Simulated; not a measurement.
Task: Pu88+, configuration [He] 2s2 2p2. All-electron calculation, non-relativistic Kohn-Sham, LDA (Slater exchange, Perdew-Wang correlation), spin-unpolarised, spherical densities, point nucleus; relativity is left out, which matters for an element this heavy. Program: a radial shooting solver on a logarithmic mesh with Libxc functionals. Some entries of the table are withheld. Estimate them.

| orbital | occ. | eigenvalue (eV) | <r> (bohr) | r(max) (bohr) |
|---|---|---|---|---|
| 1s | 2 | -115751.1 | 0.01606 | (1) |
| 2s | 2 | (2) | 0.06531 | (3) |
| 2p | 2 | (4) | (5) | (6) |

Result: 
(1) 1s r(max) (bohr): 0.01068
(2) 2s eigenvalue (eV): -27752.17
(3) 2s r(max) (bohr): 0.05674
(4) 2p eigenvalue (eV): -27464.83
(5) 2p <r> (bohr): 0.05480
(6) 2p r(max) (bohr): 0.04368

The run behind this took 0.03 s on one thread (processor not recorded).
